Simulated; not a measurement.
Species: Pr+. Configuration: [Kr] 4d10 4f3 5s1.5 5p6 6s1 6p0.5 (fractional occupations, a model configuration).

Method: scalar-relativistic Kohn-Sham, r2SCAN, spin-polarised, spherical densities, finite nucleus; open shells are filled with parallel spins first (spin-orbit coupling, left out, can overturn this in heavy ions); meta-GGA in the generalised Kohn-Sham scheme; Fermi nuclear charge, rms radius 4.8919 fm; computed with a radial shooting solver on a logarithmic mesh with Libxc functionals.

Energy parts (hartree):
| part | energy |
|---|---|
| total | -9237.0495 |
| kinetic | 9810.0850 |
| electron-nucleus | -22390.2978 |
| Hartree | 3559.2532 |
| exchange-correlation | -216.0899 |

Orbitals (lengths in bohr, moments of r in powers of bohr; r(90%) holds 90 % of the orbital's charge):
orbital  occ.  eigenvalue (hartree)      <r^2>  r(90%)
1s up       1             -1539.418  0.0007899  0.0435
1s down     1             -1539.416  0.0007899  0.0435
2s up       1             -248.6530    0.01253   0.159
2s down     1             -248.6527    0.01253   0.159
2p up       3             -222.4037    0.01001   0.147
2p down     3             -222.4028    0.01001   0.147
3s up       1             -54.18636    0.08448   0.399
3s down     1             -54.15041    0.08441   0.399
3p up       3             -45.82522    0.08461   0.405
3p down     3             -45.78885    0.08452   0.404
3d up       5             -34.09250    0.07220   0.387
3d down     5             -34.06326    0.07208   0.386
4s up       1             -11.19584     0.4380   0.895
4s down     1             -11.08984     0.4373   0.894
4p up       3              -8.45137     0.4952   0.959
4p down     3              -8.34265     0.4940   0.958
4d up       5              -4.51350     0.6156    1.10
4d down     5              -4.39887     0.6137    1.09
4f up       3              -0.39751      1.643    1.93
4f down     0              -0.28379      1.779    2.02
5s up       1              -1.83411      2.500    2.14
5s down   0.5              -1.74070      2.600    2.19
5p up       3              -1.15303      3.365    2.51
5p down     3              -1.08188      3.480    2.56
6s up       1              -0.35673      17.40    5.65
6p up     0.5              -0.23402      24.78    6.73

The highest occupied level is 6p up at -6.368 eV. The configuration is held as typed, so some empty levels lie below it. The spin density at the nucleus is 116.50 e/bohr^3 (1s 0.63, 2s 0.29, 3s -4.38, 4s -0.45, 5s 98.03, 6s 22.39). The density falls to 0.001 e/bohr^3 at r = 5.02 bohr.

Timing: the calculation behind this took 0.32 s (wall time) on one thread (processor not recorded).
